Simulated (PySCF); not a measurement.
Al(H)2(Cl)(NH3) (AlClH5N), SMILES N.[AlH2][Cl] (of its parts, which are bonded in the computed structure), neutral, multiplicity 1. Atoms are numbered in the order given.

```xyz
8

Al     0.8337     0.3999     0.0000
H      1.5301     0.7567     1.3818
H      1.5301     0.7567    -1.3818
Cl    -0.3165    -1.4158     0.0000
N     -0.7634     1.6731     0.0000
H     -1.3374     1.4952    -0.8198
H     -0.5003     2.6544     0.0000
H     -1.3374     1.4952     0.8198
```
Charge 0, spin multiplicity 1.

Geometry: ωB97X-D3(BJ)/def2-TZVP.

All values below come from PBE0/def2-TZVPD (PySCF).

The molecule is in vacuum.

**Question.** Estimate the frontier levels, gap, dipole moment and polarisability. (Estimate from the structure and the level; the computed values follow.)

**Answer.** 
```yaml
highest_occupied_level: -7.58 eV
lowest_empty_level: -0.80 eV
orbital_gap: 6.78 eV
dipole_moment: 5.83 D
quadrupole, principal values (traceless, Buckingham form, about the centre of nuclear charge): -8.02, -5.50, 13.52 D·Å
mean_static_polarisability: 55.7 bohr³ (8.25 Å³)
polarisability_principal_values: 52.2, 54.3, 60.5 bohr³
```
